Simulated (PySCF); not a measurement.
# 15N chemical shifts

PySCF calculation with shieldings: GIAO PBE0/pcSseg-1 and geometry: GFN2-xTB; relativity neglected, one conformer, fast rotation and ring inversion assumed for equivalent nuclei, gas phase.

Shieldings were converted by a linear fit to measured shifts: 15N: δ = -148.07 − 0.921σ (rms 6.3 ppm, 71 shifts vs CH3NO2, solution or neat liquid). A few per cent of atoms miss by over 2 rms, more outside the fitted compound classes.

Problem. Give the 15N shifts of `N#C[SiH2]SC[SiH3]`, `C#CCP1(=NC)CC=CC1`, `N#C/C(F)=C(\F)[SiH3]`, `CCOC/N=C\C(C)=O`, `CC(C)(C)c1ccpcn1`, `c1nc[nH]n1`.

Solution. 
| compound | environment | δ (ppm) |
| --- | --- | --- |
| N#C[SiH2]SC[SiH3] | nitrile nitrogen | -57.2 |
| C#CCP1(=NC)CC=CC1 | nitrogen bonded to C, P | -323.8 |
| N#C/C(F)=C(\F)[SiH3] | nitrile nitrogen | -72.9 |
| CCOC/N=C\C(C)=O | imine nitrogen | -48.1 |
| CC(C)(C)c1ccpcn1 | pyridine-type ring nitrogen | -54.3 |
| [cH:1]1[n:2][cH:3][nH:4][n:5]1 | N5: pyridine-type nitrogen of an azole | -91.4 |
| [cH:1]1[n:2][cH:3][nH:4][n:5]1 | N2: pyridine-type nitrogen of an azole | -126.8 |
| [cH:1]1[n:2][cH:3][nH:4][n:5]1 | N4: pyrrole-type ring nitrogen | -186.9 |

Time and hardware: 6 timed runs behind this (PBE0/pcSseg-1 NMR shielding; inputs of 8 to 22 atoms) took 6.7 s to 3.5 min of wall time each (median 70 s), on one thread of various Arm Neoverse and Intel Xeon processors (where recorded). Some hosts were shared with other jobs, which can slow a run.
